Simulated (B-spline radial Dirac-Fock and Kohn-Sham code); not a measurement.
## Pa⁴⁺: photoemission with 1300 eV photons

System: protactinium as Pa⁴⁺, [Rn] 5f1.

Input of the calculation (task.json; shells as n, l, electrons):

```json
{"items": [{
  "Z": 91,
  "q": 4,
  "cfg": [[1, 0, 2], [2, 0, 2], [2, 1, 6], [3, 0, 2], [3, 1, 6], [3, 2, 10], [4, 0, 2], [4, 1, 6], [4, 2, 10], [4, 3, 14], [5, 0, 2], [5, 1, 6], [5, 2, 10], [5, 3, 1], [6, 0, 2], [6, 1, 6]],
  "A": 231,
  "rrms": 5.6995,
  "do": ["binding", "quiet", "photo"],
  "hv": [28.0, 77.1, 113.0, 204.0, 213.0, 284.0, 426.0, 492.0, 641.0, 1060.0, 1300.0, 2100.0, 2760.0, 7760.0, 7900.0, 10400.0, 15200.0, 22300.0, 29500.0, 29900.0, 30800.0, 79200.0, 108000.0, 115000.0]
}]}
```

Command: `python xray_run.py task.json out`

These are calculated numbers from an atomic code on a B-spline grid; the model is Dirac-Hartree-Slater photoionisation with all multipoles and Dirac-Fock thresholds. The asymmetry parameter β is from the dipole term alone. Kinetic energies are from the vacuum level. Open shells are spread statistically over j, without multiplet splitting.

The last column is dσ/dΩ = σ/(4π) · [1 + β P₂(cos θ)] at θ = 90° from the polarisation vector of linearly polarised light.

```
subshell  electrons  binding (eV)  kinetic (eV)  σ (kb)      β  dσ/dΩ (kb/sr)
   4p1/2          2        1275.4         24.61    25.0  -0.58           2.56
   4p3/2          4        1058.2         241.8     127   0.50           7.60
   4d3/2          4         797.8         502.2     179   0.43           11.2
   4d5/2          6         757.8         542.2     276   0.76           13.6
   4f5/2          6         413.7         886.3     388   0.87           17.5
   4f7/2          8         403.7         896.3     497   0.89           21.9
      5s          2         358.4         941.6    12.3   1.64          0.176
   5p1/2          2         293.6        1006.4    10.7   1.29          0.303
   5p3/2          4         243.5        1056.5    36.4   1.25           1.08
   5d3/2          4         145.2        1154.8    37.8   1.00           1.51
   5d5/2          6         137.7        1162.3    56.1   1.23           1.72
   5f5/2       0.43         43.16        1256.8    2.23   1.04         0.0850
   5f7/2       0.57         42.46        1257.5    2.83   1.05          0.106
      6s          2         90.25        1209.8    2.86   1.67         0.0372
   6p1/2          2         68.71        1231.3    2.26   1.40         0.0541
   6p3/2          4         59.14        1240.9    7.01   1.33          0.187
```

Branching ratios of the spin-orbit partners (statistical value in brackets): 4p 5.10 (2.00), 4d 1.55 (1.50), 4f 1.28 (1.33), 5p 3.40 (2.00), 5d 1.48 (1.50), 5f 1.27 (1.33), 6p 3.09 (2.00).

Run: 8.7 s of CPU time on 1 thread of Intel(R) Xeon(R) Platinum 8488C (shared host), peak memory 0.49 GiB.
